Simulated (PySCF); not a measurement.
# Simulated absorption spectrum

Compound: (Me)3Zr-O-SiH3, C3H12OSiZr (singlet state).
Cartesian coordinates in Å at the PBE0-D3(BJ)/def2-SVP level; atoms count from 1:
```
atom  x, y, z in Å
Zr1    0.060    0.182   -0.330
C2     0.974   -1.228   -1.783
C3    -1.844    0.931   -1.197
C4     1.435    1.907   -0.091
O5    -0.248   -0.700    1.367
Si6   -0.530   -1.462    2.816
H7     2.055   -1.366   -1.596
H8     0.867   -0.829   -2.810
H9     0.506   -2.228   -1.769
H10   -2.153    1.887   -0.735
H11   -2.684    0.223   -1.082
H12   -1.715    1.116   -2.280
H13    1.177    2.690   -0.830
H14    1.410    2.376    0.909
H15    2.480    1.602   -0.288
H16    0.762   -1.920    3.409
H17   -1.195   -0.519    3.764
H18   -1.415   -2.646    2.603
```

Computed with TDDFT wB97X-D/def2-SVPD, vertical, gas phase, core orbitals frozen in the response, def2 core potentials past Kr (PySCF 2.14.0, density-fitted response routines). Spin–orbit coupling is left out.

Each state is given a Gaussian of 0.5 eV full width at half maximum, with ε(max) = 2.175×10⁸ f / Δν̃ (Δν̃ the width in cm⁻¹). The width is an assumption, not a result. The curve ends short of the highest state used, and states not computed would add to its high-energy end.

```
E (eV)  ε (L mol⁻¹ cm⁻¹)
  4.06                 0
  4.13                 0
  4.19                 0
  4.25                 0
  4.31                 0
  4.37                 0
  4.44                 1
  4.50                 3
  4.56                 5
  4.62                10
  4.68                17
  4.75                30
  4.81                47
  4.87                70
  4.93               100
  4.99               136
  5.05               178
  5.12               235
  5.18               292
  5.24               361
  5.30               441
  5.36               531
  5.43               635
  5.49               707
  5.55               747
  5.61               745
  5.67               701
  5.74               610
  5.80               519
  5.86               434
```

Problem. Where are the band maxima, and which computed states make them?

Solution. 222 nm (5.58 eV), ε about 750, made up of S5 (49%) and S6 (44%) (ε in L mol⁻¹ cm⁻¹; maxima over ε = 5, shares over 10%). The states used: S1 4.81 eV (f 0.0000); S2 4.96 eV (f 0.0003); S3 4.98 eV (f 0.0001); S4 5.20 eV (f 0.0031); S5 5.57 eV (f 0.0068); S6 5.60 eV (f 0.0062); S7 6.04 eV (f 0.0018); S8 6.05 eV (f 0.0014); S9 6.39 eV (f 0.0006); S10 6.46 eV (f 0.0063).

Problem. Coming from long wavelengths, where does ε first pass 100 L mol⁻¹ cm⁻¹?

Solution. At about 251 nm (4.93 eV), 0.12 eV above S1.

Problem. What would ε be at 5.58 eV, the highest of these maxima, with half the width (0.25 eV)?

Solution. About 1390 L mol⁻¹ cm⁻¹ against 752, a factor of about 1.8; a lone state at its own centre would give exactly 2.

Problem. On this curve, what absorbance would a 10⁻⁵ mol/L sample give at 222 nm over a 1 cm path?

Solution. 222 nm is 5.585 eV, where ε is about 750 L mol⁻¹ cm⁻¹, so A = ε c l ≈ 0.0075 (Beer–Lambert, with the gas-phase spectrum and the assumed width).

Time: 76 s wall (grids of density and orbitals included); peak memory 1.2 GiB. Hardware: Arm Neoverse V2, one thread, on a shared host.
